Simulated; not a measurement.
Program: an electronic-structure code. Geometries: PBE0-D4/def2-TZVP. ΔE: electronic, gas phase. CCSD(T)/CBS adds triple-zeta CCSD(T) − MP2 to the extrapolated MP2 energy (def2 sets, frozen cores). DFT in def2-TZVPP. B3LYP here is the variant with VWN-RPA as its local correlation; programs differ in this. For Br outer-core shells are correlated without core-valence functions, which leaves a few kJ/mol of doubt a bond. Scalar relativity is left out up to krypton. One conformer a species, not always the lowest.

Reaction (redistribution): `C[SiH2][SiH2]Br` + `[CH3][AlH][SiH2]F` → `C[SiH2][SiH2][SiH2]F` + `[CH3][AlH][Br]`

`C[SiH2][SiH2]Br`:

```xyz
11

C    -1.655    0.414   -0.198
Si    0.105    0.389   -0.837
Si    1.487   -0.784    0.641
Br    1.245    0.141    2.665
H    -2.060   -0.598   -0.133
H    -2.297    0.998   -0.861
H    -1.690    0.860    0.798
H     0.649    1.768   -0.965
H     0.182   -0.266   -2.174
H     1.106   -2.214    0.774
H     2.929   -0.708    0.291
```

`[CH3][AlH][SiH2]F`:

```xyz
10

C    -0.591    1.439   -1.137
Al   -0.426   -0.448   -0.671
Si    0.760   -1.135    1.386
F     1.324    0.153    2.183
H     0.396    1.910   -1.192
H    -1.140    1.977   -0.357
H    -1.102    1.604   -2.088
H    -1.043   -1.600   -1.581
H    -0.111   -1.883    2.341
H     1.933   -2.019    1.117
```

`C[SiH2][SiH2][SiH2]F`:

Cartesian coordinates in Å:
```
C 0.532 -2.097 -0.164
Si 1.430 -0.467 -0.386
Si -0.102 1.254 -0.811
Si -1.541 1.454 1.023
F -2.041 -0.020 1.442
H 1.237 -2.897 0.070
H -0.004 -2.370 -1.076
H -0.195 -2.026 0.647
H 2.411 -0.549 -1.504
H 2.182 -0.109 0.849
H -0.899 0.962 -2.037
H 0.579 2.567 -0.998
H -0.833 2.030 2.197
H -2.754 2.268 0.748
```

`[CH3][AlH][Br]`:

Z-matrix (Å, degrees):
```
C
Al 1 1.939
H 1 1.091 2 112.6
H 1 1.095 2 110.4 3 121.2
H 1 1.095 2 110.5 3 -121.3
Br 2 2.266 1 119.4 3 0.0
H 2 1.579 1 124.6 3 -179.9
```

```json
{"level": "r2SCAN-D4", "ΔE (kJ/mol)": "-95.3", "difference from CCSD(T)/CBS": "-4.9"}
{"level": "PBE0-D4", "ΔE (kJ/mol)": "-90.1", "difference from CCSD(T)/CBS": "0.3"}
{"level": "B3LYP-D4", "ΔE (kJ/mol)": "-90.2", "difference from CCSD(T)/CBS": "0.2"}
{"level": "ωB97X-V", "ΔE (kJ/mol)": "-90.2", "difference from CCSD(T)/CBS": "0.2"}
{"level": "B2PLYP", "ΔE (kJ/mol)": "-91.0", "difference from CCSD(T)/CBS": "-0.6"}
{"level": "PBE", "ΔE (kJ/mol)": "-86.5", "difference from CCSD(T)/CBS": "3.9"}
{"level": "PBE0", "ΔE (kJ/mol)": "-88.8", "difference from CCSD(T)/CBS": "1.6"}
{"level": "B3LYP", "ΔE (kJ/mol)": "-88.1", "difference from CCSD(T)/CBS": "2.3"}
{"level": "HF/def2-TZVPP", "ΔE (kJ/mol)": "-90.0", "difference from CCSD(T)/CBS": "0.4"}
{"level": "SCS-MP2/def2-TZVPP", "ΔE (kJ/mol)": "-90.9", "difference from CCSD(T)/CBS": "-0.5"}
{"level": "CCSD/def2-TZVPP", "ΔE (kJ/mol)": "-91.6", "difference from CCSD(T)/CBS": "-1.2"}
{"level": "CCSD(T)/def2-TZVPP", "ΔE (kJ/mol)": "-92.4", "difference from CCSD(T)/CBS": "-2.0"}
{"level": "MP2/def2-QZVPP", "ΔE (kJ/mol)": "-92.8", "difference from CCSD(T)/CBS": "-2.4"}
{"level": "SCS-MP2/def2-QZVPP", "ΔE (kJ/mol)": "-89.8", "difference from CCSD(T)/CBS": "0.6"}
{"level": "MP2/CBS(def2)", "ΔE (kJ/mol)": "-92.3", "difference from CCSD(T)/CBS": "-1.9"}
{"level": "CCSD/CBS(def2)", "ΔE (kJ/mol)": "-89.5", "difference from CCSD(T)/CBS": "0.9"}
{"level": "CCSD(T)/CBS", "ΔE (kJ/mol)": "-90.4", "difference from CCSD(T)/CBS": "0"}
```

Largest T1 diagnostic among the species: 0.012.

CCSD(T)/CBS has its own doubt, a few kJ/mol and more with outer-core shells, so smaller differences from it don't rank the levels.

Wall times of runs on species here (7 to 14 atoms): PBE0-D4/def2-TZVPP single point (4 runs), 2 to 4.3 s each on 2 to 4 threads, plus one NVIDIA H100 GPU for one of the runs; r2SCAN-D4/def2-TZVPP single point (4 runs), 2.9 to 6.5 s each on 2 to 4 threads, plus one NVIDIA H100 GPU for one of the runs; wB97X-V/def2-TZVPP single point (4 runs), 3.8 to 11 s each on 2 to 4 threads, plus one NVIDIA H100 GPU for one of the runs; MP2/def2-QZVPP single point (3 runs), 7.5 to 29 s each on 2 to 4 threads, plus one NVIDIA H100 GPU for one of the runs; PBE0-D4/def2-TZVP relaxation (4 runs), 11 to 36 s each on 2 to 4 threads, plus one NVIDIA H100 GPU for one of the runs; PBE0-D4/def2-TZVP vibrational analysis (2 runs), 62 s to 2.4 min each on 2 threads. They ran on various AMD EPYC and Arm Neoverse processors. The hosts and some GPUs were shared, and the program was a development build.
